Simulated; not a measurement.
Consider the ligand exchange at the Si–O bond: `[OH][Ga]([OH])[O][SiH3]` + `C=C[Si](N)(O)Cl` → `C=C[Si](N)(Cl)O[SiH3]` + `[OH][Ga]([OH])[OH]`.

Isolated molecules relaxed with PBE0-D4/def2-TZVP; ΔE leaves out vibrations. CBS: MP2 limit from def2 TZ/QZ plus the TZ coupled-cluster correction, frozen cores. Functionals use def2-TZVPP. For Ga outer-core shells are correlated without core-valence functions, which leaves a few kJ/mol of doubt a bond. Scalar relativity is left out up to krypton. One conformer a species, not always the lowest.

| level | ΔE (kJ/mol) |
| --- | --- |
| ωB97M-V | -9.1 |
| PBE | -6.1 |
| CCSD(T)/def2-TZVPP | -6.6 |
| MP2/def2-QZVPP | -9.1 |

**Question.** What does CCSD(T)/CBS give? (Estimate.)

**Answer.** The calculation gave: -9.0 kJ/mol. The listed levels differ from it by -0.1, 2.9, 2.4, -0.1 kJ/mol.

Largest T1 diagnostic among the species: 0.014.

The D4 term adds −3.9 kJ/mol with B3LYP and −2.6 kJ/mol with PBE0; it sums over pairs of atoms, weighted by their polarisabilities, and B3LYP, whose exchange is more repulsive, gets the larger term.

B3LYP here is the variant with VWN-RPA as its local correlation; programs differ in this.

CCSD(T)/CBS has its own doubt, a few kJ/mol and more with outer-core shells, so smaller differences from it don't rank the levels.

Wall-clock times of runs on species here (7 to 15 atoms): PBE0-D4/def2-TZVPP single point (4 runs), 2.3 to 6 s each on 2 threads, plus one NVIDIA H100 GPU for 2 of the runs; PBE0-D4/def2-TZVP vibrational analysis, 92 s on 2 threads. The processor was AMD EPYC 7R13. The hosts and some GPUs were shared with other jobs. The program was a development build.
